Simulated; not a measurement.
Values are calculated unless marked as measured or tabulated.
Species: the holmium ion Ho4+. Configuration: [Kr] 4d10 4f9 5s2 5p5 6s1 (not the ground configuration). Level of theory: Dirac Kohn-Sham, PBEsol, spin-unpolarised, spherical densities, point nucleus; open shells fill j = l - 1/2 first (a radial shooting solver on a logarithmic mesh with Libxc functionals).

Unscreened Slater integrals over Kohn-Sham orbitals (cm^-1). Large and small components are both included. Empty in this configuration: 5d3/2.

\begin{tabular}{lr}
integral & value \\ \hline
F0(6s1/2,6s1/2) & 73280 \\
F0(6s1/2,4f7/2) & 95193 \\
G3(6s1/2,4f7/2) & 4425.2 \\
F0(6s1/2,4f5/2) & 95284 \\
G3(6s1/2,4f5/2) & 4365.6 \\
F0(6s1/2,5p3/2) & 88294 \\
G1(6s1/2,5p3/2) & 8874.7 \\
F0(6s1/2,5d3/2) & 83979 \\
G2(6s1/2,5d3/2) & 20340 \\
F0(4f7/2,4f7/2) & 273240 \\
F2(4f7/2,4f7/2) & 130590 \\
F4(4f7/2,4f7/2) & 82060 \\
F6(4f7/2,4f7/2) & 59069 \\
F0(4f7/2,4f5/2) & 274840 \\
F2(4f7/2,4f5/2) & 131380 \\
F4(4f7/2,4f5/2) & 82560 \\
G2(4f7/2,4f5/2) & 131030 \\
G4(4f7/2,4f5/2) & 82350 \\
G6(4f7/2,4f5/2) & 59282 \\
F0(4f7/2,5p3/2) & 169100 \\
F2(4f7/2,5p3/2) & 57295 \\
G2(4f7/2,5p3/2) & 27389 \\
G4(4f7/2,5p3/2) & 21795 \\
F0(4f7/2,5d3/2) & 137270 \\
F2(4f7/2,5d3/2) & 37348 \\
G3(4f7/2,5d3/2) & 14163 \\
G5(4f7/2,5d3/2) & 10968 \\
F0(4f5/2,4f5/2) & 276460 \\
F2(4f5/2,4f5/2) & 132190 \\
F4(4f5/2,4f5/2) & 83080 \\
F0(4f5/2,5p3/2) & 169460 \\
F2(4f5/2,5p3/2) & 56856 \\
G2(4f5/2,5p3/2) & 26771 \\
G4(4f5/2,5p3/2) & 21377 \\
F0(4f5/2,5d3/2) & 137470 \\
F2(4f5/2,5d3/2) & 36964 \\
G1(4f5/2,5d3/2) & 16184 \\
G3(4f5/2,5d3/2) & 13852 \\
F0(5p3/2,5p3/2) & 140290 \\
F2(5p3/2,5p3/2) & 76178 \\
F0(5p3/2,5d3/2) & 121450 \\
F2(5p3/2,5d3/2) & 62087 \\
G1(5p3/2,5d3/2) & 75626 \\
G3(5p3/2,5d3/2) & 47178 \\
F0(5d3/2,5d3/2) & 109260 \\
F2(5d3/2,5d3/2) & 58247 \\
\end{tabular}

The calculation behind this took 0.22 s of wall time on one thread (processor not recorded).
